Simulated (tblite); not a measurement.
C3F5, doublet, geometry from GFN2-xTB; tblite 0.6.0 with GFN1-xTB with ALPB(water).

Here is a job for tblite.
```
$ tblite run mol.xyz --method gfn1 --charge 0 --spin 1 --alpb water --json tblite.json --no-restart

# file mol.xyz
8

F      2.31105681    -0.60630354     0.44802213
C      1.21661307    -0.19266073    -0.15737279
F      1.43520919     0.16637079    -1.40914534
C     -0.02232275    -0.14002458     0.44908467
F     -0.08594854    -0.53913187     1.72909540
C     -1.20234980     0.28213038    -0.12957288
F     -1.29668040     0.70258278    -1.37774912
F     -2.35826408     0.31018513     0.50168426
```

The log (banner, timings and long lists left out):

```
xTB calculator
 | screened Coulomb repulsion
 | Coulomb electrostatics
 |  * isotropic Klopman-Ohno-Mataga-Nishimoto electrostatics
 |  * onsite third-order electrostatics
 | DFT-D3(BJ) dispersion correction
 | Interactions (3)
 | [1] alpb/gbsa reaction field model
 | [2] cds contribution to solvation
 | [3] empirical free energy shift and standard state/solvent correction

halogen bonding energy    0.0000000000000E+00 Eh
repulsion energy          1.1908472626165E-01 Eh
dispersion energy        -2.1643307658796E-03 Eh
interaction energy        7.1561596629845E-03 Eh
number of electrons       4.7000000000000E+01 e
integral cutoff           1.7350510997663E+01 bohr

------------------------------------------------------------
  cycle        total energy    energy error   density error
------------------------------------------------------------
      1     -31.69197787597  -3.1816054E+01   6.3411113E-01
      2     -31.94219189492  -2.5021402E-01   3.5059312E-01
      3     -31.94320765580  -1.0157609E-03   1.4755427E-01
      4     -31.94355545045  -3.4779465E-04   9.9070858E-03
      5     -31.94372488969  -1.6943924E-04   6.8570754E-04
      6     -31.94372378210   1.1075873E-06   1.0869554E-03
      7     -31.94372589973  -2.1176240E-06   7.6012510E-05
      8     -31.94372590869  -8.9609244E-09   2.7191942E-05
      9     -31.94372590983  -1.1396821E-09   6.8525584E-06
------------------------------------------------------------

electronic energy        -3.2067802464988E+01 Eh
total energy             -3.1943725909829E+01 Eh

Post processing:
 | Mayer-Wiberg bond orders

[Info] JSON dump of results written to 'tblite.json'
```
